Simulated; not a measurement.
C3H12BNSi (`BN(C)[SiH](C)C`), 18 atoms. The species carries charge 0 and has multiplicity 1. All runs use 4 threads of an Arm Neoverse V2 on a shared host. Correlated methods freeze the cores.

(1) How many basis functions does each run have, and how long does it take? RKS B97M-V/def2-TZVPP energy; RHF-MP2/def2-TZVPP energy; RKS ωB97M-V/def2-QZVPP energy; RKS PBE0-D4/def2-QZVPP energy; RKS B2PLYP (frozen core)/def2-TZVPP energy; RKS ωB97M-V/def2-SVP energy; RKS r2SCANh-D4/def2-TZVPP energy; RKS PBE0-D4/def2-SVP energy; RKS PBE0-D4/def2-TZVP relaxation (7 steps); direct RPA on PBE orbitals/def2-TZVPP energy; RHF-CCSD(T)/def2-SVP energy; RKS revPBE-D4/def2-TZVPP energy. (An estimate is asked.)

Answers

(1) The program gave: Other jobs shared the machine, so times are rough.

| level | job | functions | wall time | peak host memory (GiB) |
| --- | --- | --- | --- | --- |
| RKS PBE0-D4/def2-SVP | energy | 148 | 1.9 s | 0.74 |
| RKS revPBE-D4/def2-TZVPP | energy | 365 | 3.9 s | 0.63 |
| RKS ωB97M-V/def2-SVP | energy | 148 | 7.5 s | 0.74 |
| RHF-MP2/def2-TZVPP | energy | 365 | 8 s | 1.3 |
| RKS r2SCANh-D4/def2-TZVPP | energy | 365 | 9 s | 1.3 |
| direct RPA on PBE orbitals/def2-TZVPP | energy | 365 | 12 s | 1.3 |
| RKS B2PLYP (frozen core)/def2-TZVPP | energy | 365 | 12 s | 1.4 |
| RKS B97M-V/def2-TZVPP | energy | 365 | 17 s | 0.76 |
| RKS PBE0-D4/def2-QZVPP | energy | 715 | 19 s | 3.4 |
| RHF-CCSD(T)/def2-SVP | energy | 148 | 24 s | 1.3 |
| RKS ωB97M-V/def2-QZVPP | energy | 715 | 39 s | 4.3 |
| RKS PBE0-D4/def2-TZVP | relaxation (7 steps) | 264 | 44 s | 0.92 |
